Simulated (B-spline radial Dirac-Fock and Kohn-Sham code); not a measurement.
# Ionisation of each subshell: No⁴¹⁺

System: nobelium as No⁴¹⁺, configuration [Kr] 4d10 4f14 5s1; nuclear rms radius 5.8989 fm (A = 259).

The run's input, task.json:

```json
{"items": [{
  "Z": 102,
  "q": 41,
  "cfg": [[1, 0, 2], [2, 0, 2], [2, 1, 6], [3, 0, 2], [3, 1, 6], [3, 2, 10], [4, 0, 2], [4, 1, 6], [4, 2, 10], [4, 3, 14], [5, 0, 1]],
  "A": 259,
  "rrms": 5.8989,
  "do": ["binding"]
}]}
```

Command: `python xray_run.py task.json out`

Method: Dirac-Fock (average of configuration) total-energy differences with a finite nucleus, the Breit interaction including its frequency dependence, and self-energy and vacuum-polarisation corrections. Computed with a radial finite-basis atomic code. Correlation energy is missing from these numbers. Energies are counted from the vacuum level. Subshells whose hole state is unreliable or did not converge are left out.

All terms are in eV, carry their sign (relaxation lowers the binding energy) and add up to the binding energy; ⟨r⟩ is the mean radius of the orbital in the initial state.

```
subshell  −ε (Koopmans)  relaxation    Gaunt  retardation      QED  binding energy  ⟨r⟩ (bohr)
       K       151900.9      -94.44  -767.08        74.62  -372.35        150741.7       0.012
      L1        30952.3      -48.84   -99.80         8.17   -66.27         30745.6       0.048
      L2        29992.4      -54.91  -166.08        14.17    -9.09         29776.5       0.038
      L3        23493.7      -46.62   -98.79        25.01    -9.53         23363.7       0.050
      M1         9213.4      -21.75   -21.70         1.96   -15.58          9156.3       0.125
      M2         8773.1      -22.94   -35.02         2.45    -2.67          8714.9       0.117
      M3         7215.6      -18.77   -20.55         5.42    -2.76          7178.9       0.137
      M4         6542.8      -22.45   -16.07         1.75     0.89          6506.9       0.118
      M5         6249.6      -21.14   -11.69         1.89     0.20          6218.8       0.124
      N2         3316.9       -5.02    -9.64         0.71    -0.71          3302.3       0.264
      N3         2873.9       -3.56    -5.43         1.54    -0.77          2865.6       0.299
      N4         2551.7       -4.02    -3.77         0.42     0.23          2544.6       0.291
      N5         2472.1       -3.60    -2.64         0.47     0.05               ?       0.301
      N6         2052.7       -4.59    -1.24         0.08     0.25          2047.2       0.279
      N7         2030.1       -4.33    -0.69         0.09     0.16          2025.3       0.284
      O1         1742.9       -0.50    -2.23         0.23    -1.53          1738.9       0.501
```

Question: Which binding energy belongs in the row of N5?

Answer: 2466.4 eV, the sum of the terms in that row (to rounding).

For the deepest level, K (1s), the Breit terms make up -0.459 % of the binding energy, QED -0.247 % and orbital relaxation -0.063 %.

Spin-orbit splittings: 2p 6412.7 eV, 3p 1536.0 eV, 3d 288.1 eV, 4p 436.7 eV, 4d 78.15 eV, 4f 21.88 eV.

Going to the tabulated ground configuration of the next ion removes an electron from O1 (5s), computed at 1738.9 eV. NIST lists 1730 ± 90 eV as the ionisation energy of this species (theoretical), -8.86 eV from the computed value, within the stated uncertainty.
